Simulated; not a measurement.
Reactions of CH7BSeSi, SMILES `B[Se][SiH2]C`.

Isolated molecules relaxed with PBE0-D4/def2-TZVP; ΔE leaves out vibrations. CBS: MP2 limit from def2 TZ/QZ plus the TZ coupled-cluster correction, frozen cores. This one scheme is used for every species. Functionals use def2-TZVPP. For As, Br, Se outer-core shells are correlated without core-valence functions, which leaves a few kJ/mol of doubt a bond. Scalar relativity is left out up to krypton. Each species was taken in one conformer, which may not be the lowest.

```
                                                                         reaction  ωB97X-V (eV)  HF/CBS(def2) (eV)  CCSD/CBS(def2) (eV)  ωB97M-V (eV)
                        `B[Se][SiH2]C` + `[SiH3]Cl` → `B[Se][SiH2]Cl` + `C[SiH3]`          0.03               0.05                 0.04          0.03
                                   `B[Se][SiH2]C` + `CC` → `CC[SiH2]C` + `B[SeH]`          0.70               0.75                 0.74          0.70
            `B[Se][SiH2]C` + `[CH3][AlH][SH]` → `B[Se][CH2][AlH][SH]` + `C[SiH3]`          0.92               1.13                 0.96          0.92
                       `B[Se][SiH2]C` + `[SiH3]Br` → `C[SiH2][SiH2]Br` + `B[SeH]`          0.56               0.68                 0.62          0.61
`B[Se][SiH2]C` + `BS[SiH2][SiH2][SiH3]` → `B[Se][SiH2][SiH3]` + `BS[SiH2][SiH2]C`          0.12               0.07                 0.12          0.13
                          `B[Se][SiH2]C` + `O[AsH2]` → `C[SiH2][AsH]O` + `B[SeH]`          0.34               0.42                 0.37          0.35
                               `B[Se][SiH2]C` + `C=CS` → `C=CS[SiH2]C` + `B[SeH]`          0.00               0.01                 0.03          0.01
                                      `B[Se][SiH2]C` + CH₄ → `B[Se]C` + `C[SiH3]`          1.09               1.08                 1.14          1.12
                                  `B[Se][SiH2]C` + `C=O` → `B[Se]C=O` + `C[SiH3]`          0.61               0.72                 0.70          0.62
                `B[Se][SiH2]C` + `C[NH][AlH2]` → `C[SiH2][N](C)[AlH2]` + `B[SeH]`          0.07               0.06                 0.09          0.06
```

(1) Give the CCSD(T)/CBS values in the same order. (An estimate is asked.)

Largest T1 diagnostic: 0.016, for `B[Se]C=O`.

Answers

(1) The program gave: 0.04, 0.75, 0.91, 0.62, 0.13, 0.37, 0.02, 1.15, 0.66, 0.09 eV.

Wall times of runs on species here (4 to 15 atoms): PBE0-D4/def2-TZVPP single point (24 runs), 0.25 to 6 s each on 2 to 4 threads; B97M-V/def2-TZVPP single point (17 runs), 1 to 15 s each on 2 to 4 threads; wB97X-V/def2-TZVPP single point (24 runs), 0.75 to 14 s each on 2 to 4 threads; PBE0-D4/def2-TZVP relaxation (24 runs), 0.85 s to 2.8 min each on 2 to 4 threads; PBE0-D4/def2-TZVP vibrational analysis (17 runs), 1.7 s to 5.1 min each on 2 to 4 threads; CCSD(T)/def2-TZVPP single point (24 runs), 0.55 s to 16 min each on 2 to 4 threads, plus one NVIDIA H100 GPU for one of the runs. They ran on various AMD EPYC, Arm Neoverse and Intel Xeon processors (where recorded). Some hosts and some GPUs were shared with other jobs. The program was a development build.
